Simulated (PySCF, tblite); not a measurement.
Parent: `[CH3:1][CH2:2][C@@H:3]([CH3:4])[C:5]([CH3:6])([CH3:7])[C:8](=[O:9])[F:10]` with C1–C2–C3–C4 76°, C2–C3–C5–C6 172°, C3–C5–C8–O9 -129°, C8H15FO.

The geometries are computed with GFN2-xTB (gas phase). One conformer each, not checked by frequencies here.

| coordinate of the parent | value |
| --- | --- |
| C1–C2 | 1.525 Å |
| C2–C3 | 1.538 Å |
| C3–C4 | 1.526 Å |
| C3–C5 | 1.553 Å |
| C5–C6 | 1.540 Å |
| C5–C7 | 1.529 Å |
| C5–C8 | 1.505 Å |
| C8=O9 | 1.180 Å |
| C8–F10 | 1.371 Å |
| C1–C2–C3 | 112.6° |
| C2–C3–C4 | 110.6° |
| C2–C3–C5 | 111.1° |
| C4–C3–C5 | 112.5° |
| C3–C5–C6 | 111.2° |
| C3–C5–C7 | 113.6° |
| C3–C5–C8 | 108.4° |
| C6–C5–C7 | 109.8° |
| C6–C5–C8 | 105.4° |
| C7–C5–C8 | 108.1° |
| C5–C8–O9 | 130.3° |
| C5–C8–F10 | 111.5° |
| O9–C8–F10 | 118.2° |

Problem. How does the shared frame change in `[CH3:1][CH2:2][CH2:3][C:4]([CH3:5])([CH3:6])[C:7](=[O:8])[F:9]` with C1–C2–C3–C4 175°, C2–C3–C4–C5 61°, C3–C4–C7–O8 124°, C7H13FO? Atoms pair as C1 = C1, C2 = C2, C3 = C3, C5 = C4, C6 = C6, C7 = C5, C8 = C7, O9 = O8, F10 = F9 (parent first).

Solution. 
```csv
parent,relative,value in the relative,change
C1–C2,C1–C2,1.524 Å,-0.001
C2–C3,C2–C3,1.528 Å,-0.010
C3–C5,C3–C4,1.542 Å,-0.011
C5–C6,C4–C6,1.537 Å,-0.003
C5–C7,C4–C5,1.529 Å,0.000
C5–C8,C4–C7,1.503 Å,-0.002
C8=O9,C7=O8,1.180 Å,0.000
C8–F10,C7–F9,1.370 Å,-0.001
C1–C2–C3,C1–C2–C3,110.9°,-1.7
C2–C3–C5,C2–C3–C4,114.1°,+3.0
C3–C5–C6,C3–C4–C6,109.2°,-2.0
C3–C5–C7,C3–C4–C5,112.2°,-1.4
C3–C5–C8,C3–C4–C7,109.0°,+0.6
C6–C5–C7,C6–C4–C5,110.0°,+0.2
C6–C5–C8,C6–C4–C7,107.6°,+2.2
C7–C5–C8,C5–C4–C7,108.8°,+0.7
C5–C8–O9,C4–C7–O8,130.3°,0.0
C5–C8–F10,C4–C7–F9,111.3°,-0.2
O9–C8–F10,O8–C7–F9,118.4°,+0.2
```

Of the parent's bonds, C2–C3 and C3–C5 change most and about equally (-0.011 to -0.010 Å). Point group C1 → C1.

Problem. How does the shared frame change in `[CH3:1][O:2][C@@H:3]([CH3:4])[C:5]([CH3:6])([CH3:7])[C:8](=[O:9])[F:10]` with C1–O2–C3–C4 74°, O2–C3–C5–C6 -59°, C3–C5–C8–O9 130°, C7H13FO2? Atoms pair as C3 = C3, C4 = C4, C5 = C5, C6 = C7, C7 = C6, C8 = C8, O9 = O9, F10 = F10 (parent first).

Solution. 
```tsv
parent	relative	value in the relative	change
C3–C4	C3–C4	1.532 Å	+0.006
C3–C5	C3–C5	1.552 Å	-0.001
C5–C6	C5–C7	1.538 Å	-0.002
C5–C7	C5–C6	1.528 Å	-0.001
C5–C8	C5–C8	1.500 Å	-0.005
C8=O9	C8=O9	1.179 Å	-0.001
C8–F10	C8–F10	1.373 Å	+0.002
C4–C3–C5	C4–C3–C5	112.0°	-0.5
C3–C5–C6	C3–C5–C7	109.1°	-2.1
C3–C5–C7	C3–C5–C6	111.7°	-1.9
C3–C5–C8	C3–C5–C8	109.4°	+1.0
C6–C5–C7	C7–C5–C6	110.1°	+0.3
C6–C5–C8	C7–C5–C8	107.1°	+1.7
C7–C5–C8	C6–C5–C8	109.4°	+1.3
C5–C8–O9	C5–C8–O9	130.4°	+0.1
C5–C8–F10	C5–C8–F10	111.4°	-0.1
O9–C8–F10	O9–C8–F10	118.3°	+0.1
```

Of the parent's bonds, C3–C4 and C5–C8 change most and about equally (-0.005 to +0.006 Å). Bonds of the relative outside the shared frame: C1–O2 1.404, O2–C3 1.414 Å. Point group C1 → C1.

Problem. How does the shared frame change in `[CH3:1][CH2:2][C@H:3]([F:4])[C:5]([CH3:6])([CH3:7])[C:8](=[O:9])[F:10]` with C1–C2–C3–F4 -69°, C2–C3–C5–C6 177°, C3–C5–C8–O9 -12°, C7H12F2O? Atoms pair as C1 = C1, C2 = C2, C3 = C3, C5 = C5, C6 = C7, C7 = C6, C8 = C8, O9 = O9, F10 = F10 (parent first).

Solution. 
| parent | relative | value in the relative | change |
| --- | --- | --- | --- |
| C1–C2 | C1–C2 | 1.525 Å | 0.000 |
| C2–C3 | C2–C3 | 1.526 Å | -0.012 |
| C3–C5 | C3–C5 | 1.544 Å | -0.009 |
| C5–C6 | C5–C7 | 1.533 Å | -0.007 |
| C5–C7 | C5–C6 | 1.541 Å | +0.012 |
| C5–C8 | C5–C8 | 1.502 Å | -0.003 |
| C8=O9 | C8=O9 | 1.181 Å | +0.001 |
| C8–F10 | C8–F10 | 1.364 Å | -0.007 |
| C1–C2–C3 | C1–C2–C3 | 110.8° | -1.8 |
| C2–C3–C5 | C2–C3–C5 | 115.2° | +4.1 |
| C3–C5–C6 | C3–C5–C7 | 111.8° | +0.6 |
| C3–C5–C7 | C3–C5–C6 | 109.2° | -4.4 |
| C3–C5–C8 | C3–C5–C8 | 109.0° | +0.6 |
| C6–C5–C7 | C7–C5–C6 | 109.9° | +0.1 |
| C6–C5–C8 | C7–C5–C8 | 110.8° | +5.4 |
| C7–C5–C8 | C6–C5–C8 | 106.0° | -2.1 |
| C5–C8–O9 | C5–C8–O9 | 130.2° | -0.1 |
| C5–C8–F10 | C5–C8–F10 | 111.1° | -0.4 |
| O9–C8–F10 | O9–C8–F10 | 118.7° | +0.5 |

Of the parent's bonds, C2–C3 and C5–C7 change most and about equally (-0.012 to +0.012 Å). Bonds of the relative outside the shared frame: C3–F4 1.384 Å. Point group C1 → C1.

Problem. How does the shared frame change in `[CH3:1][C@H:2]([F:3])[C:4]([CH3:5])([CH3:6])[C:7](=[O:8])[F:9]` with C1–C2–C4–C5 56°, C2–C4–C7–O8 -10°, C6H10F2O? Atoms pair as C3 = C2, C4 = C1, C5 = C4, C6 = C5, C7 = C6, C8 = C7, O9 = O8, F10 = F9 (parent first).

Solution. 
```csv
parent,relative,value in the relative,change
C3–C4,C2–C1,1.520 Å,-0.006
C3–C5,C2–C4,1.545 Å,-0.008
C5–C6,C4–C5,1.533 Å,-0.007
C5–C7,C4–C6,1.540 Å,+0.011
C5–C8,C4–C7,1.502 Å,-0.003
C8=O9,C7=O8,1.181 Å,+0.001
C8–F10,C7–F9,1.363 Å,-0.008
C4–C3–C5,C1–C2–C4,115.1°,+2.6
C3–C5–C6,C2–C4–C5,111.9°,+0.7
C3–C5–C7,C2–C4–C6,109.1°,-4.5
C3–C5–C8,C2–C4–C7,109.1°,+0.7
C6–C5–C7,C5–C4–C6,109.8°,0.0
C6–C5–C8,C5–C4–C7,110.3°,+4.9
C7–C5–C8,C6–C4–C7,106.4°,-1.7
C5–C8–O9,C4–C7–O8,130.2°,-0.1
C5–C8–F10,C4–C7–F9,111.0°,-0.5
O9–C8–F10,O8–C7–F9,118.7°,+0.5
```

Of the parent's bonds, C5–C7 changes most (+0.011 Å). Bonds of the relative outside the shared frame: C2–F3 1.384 Å. Point group C1 → C1.

Problem. How does the shared frame change in `[CH2:1]=[CH:2][C@@H:3]([CH3:4])[C:5]([CH3:6])([CH3:7])[C:8](=[O:9])[F:10]` with C1–C2–C3–C4 131°, C2–C3–C5–C6 -57°, C3–C5–C8–O9 125°, C8H13FO? Atoms pair as C1 = C1, C2 = C2, C3 = C3, C4 = C4, C5 = C5, C6 = C6, C7 = C7, C8 = C8, O9 = O9, F10 = F10 (parent first).

Solution. 
```csv
parent,relative,value in the relative,change
C1–C2,C1=C2,1.320 Å,-0.205
C2–C3,C2–C3,1.500 Å,-0.038
C3–C4,C3–C4,1.530 Å,+0.004
C3–C5,C3–C5,1.558 Å,+0.005
C5–C6,C5–C6,1.529 Å,-0.011
C5–C7,C5–C7,1.537 Å,+0.008
C5–C8,C5–C8,1.503 Å,-0.002
C8=O9,C8=O9,1.180 Å,0.000
C8–F10,C8–F10,1.372 Å,+0.001
C1–C2–C3,C1–C2–C3,124.2°,+11.6
C2–C3–C4,C2–C3–C4,109.8°,-0.8
C2–C3–C5,C2–C3–C5,111.0°,-0.1
C4–C3–C5,C4–C3–C5,112.0°,-0.5
C3–C5–C6,C3–C5–C6,113.3°,+2.1
C3–C5–C7,C3–C5–C7,109.6°,-4.0
C3–C5–C8,C3–C5–C8,108.3°,-0.1
C6–C5–C7,C6–C5–C7,109.9°,+0.1
C6–C5–C8,C6–C5–C8,108.5°,+3.1
C7–C5–C8,C7–C5–C8,107.1°,-1.0
C5–C8–O9,C5–C8–O9,130.3°,0.0
C5–C8–F10,C5–C8–F10,111.4°,-0.1
O9–C8–F10,O9–C8–F10,118.3°,+0.1
```

Of the parent's bonds, C1–C2 changes most (-0.205 Å). Point group C1 → C1.
